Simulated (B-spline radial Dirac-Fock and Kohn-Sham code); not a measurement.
## What relativity does to the binding energies of Ra⁷⁷⁺

System: Ra⁷⁷⁺, configuration [Ne] 3s1.

Both columns are ΔSCF binding energies of the configuration average from a radial B-spline solver: non-relativistic Hartree-Fock with a point nucleus, and Dirac-Fock with a finite nucleus and the Coulomb interaction alone, averaged over the two j levels with weights 2j+1.

| shell | Hartree-Fock (eV) | Dirac-Fock (eV) | shift (eV) | shift (%) |
| --- | --- | --- | --- | --- |
| 2p | 22350.0 | 23790.6 | +1440.58 | +6.45 |
| 3s | 9709.1 | 10910.0 | +1200.92 | +12.37 |

Relativity binds 2p, 3s more strongly, among those listed most of all 3s in relative terms.

Values without a named source are computed, but for edge energies of neutral atoms, which are taken from tables.
